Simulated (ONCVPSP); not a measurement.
Building the ONCV potential for Xe (LDA (Perdew-Wang 92), fully relativistic).

Xe, optimised norm-conserving Vanderbilt (ONCV), made with ONCVPSP 4.0.1 (LDA (Perdew-Wang 92), fully relativistic). Core [Kr] 4d10, reference 5s2 5p4.5 (charge +1.5). Waves: 5s: rc 1.60 bohr, ncon 3, nbas 7, qcut 4.8 1/bohr, 2 projectors, debl 1.3 Ha; 5p: rc 1.55 bohr, ncon 3, nbas 8, qcut 5.6 1/bohr, 2 projectors, debl 1.7 Ha; d scattering state at 0.09 Ha: rc 1.45 bohr, ncon 5, nbas 10, qcut 7.2 1/bohr, 2 projectors, debl 0.7 Ha. Local part: polynomial inside 1.10 bohr (lpopt 3, dvloc0 0 Ha). Core correction: none.

Open shells are filled in proportion to 2j + 1.

(1) Does the generator finish with these settings?

## Answers

(1) No. ONCVPSP 4.0.1 stopped with "ERROR pspot: first pseudo wave function has node, program will stop": the optimised pseudo-wave of the first projector has a node, so the radial equation cannot be inverted for a potential. It happened in the s channel.

The ONCVPSP run behind this lasted 0.21 s of wall time on one thread (processor not recorded).
